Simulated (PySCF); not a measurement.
Gas-phase reaction: 2 InCH3 + 2 C4H10 (n-butane) = 2 In(CH3)3 + C4H8 (1-butene)

Computed with PySCF and rigid-rotor harmonic-oscillator thermochemistry at 1 bar. † marks an energy on the PBE0/def2-TZVP geometry and frequencies; other levels use their own. CCSD(T) freezes the core. All species are closed-shell singlets. In: scalar-relativistic def2 core potential, no spin-orbit coupling. InCH3: computed as isolated molecules; such fragments, hydroxides, amides, oligomers or adducts are transient or little studied in the gas. CCSD(T) isn't extrapolated to the basis-set limit.

CCSD(T)/def2-SVP† gives ΔH°(298 K) = 147 kJ.

### Question
What do PBE/def2-TZVP†, PBE/def2-SVP, ωB97X-V/def2-TZVP† give?

### Answer
PBE/def2-TZVP†: 107 kJ; PBE/def2-SVP: 148 kJ; ωB97X-V/def2-TZVP†: 82 kJ. For scale, ΔH°(298 K) is 147 kJ at this level, 82 kJ at ωB97M-V/def2-TZVP†, and runs from 73 to 148 kJ over the 15 levels computed.
